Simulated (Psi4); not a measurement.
C3H3, doublet, at a GFN2-xTB geometry.

Psi4 was given this input:
```
memory 2 GB

molecule mol {
0 2
  C     0.001157    0.010032    0.110390
  C     0.013887    0.120383    1.324638
  C    -0.012957   -0.112321   -1.235932
  H     0.024832    0.215262    2.368646
  H     0.902258   -0.245552   -1.783665
  H    -0.939613   -0.078273   -1.779558
}

set basis sto-3g
set reference uks

energy('scan')
print_variables()
```

Q: What does this run give for the nuclear repulsion energy, <S^2>?

A: 
| Quantity | Result |
|---|---|
| nuclear repulsion energy | 53.8286 Eh |
| <S^2> | 0.790 |

The nuclear repulsion energy follows from the nuclear charges and positions alone. <S^2> belongs to the state on which the SCF converged, which isn't shown to be the lowest.
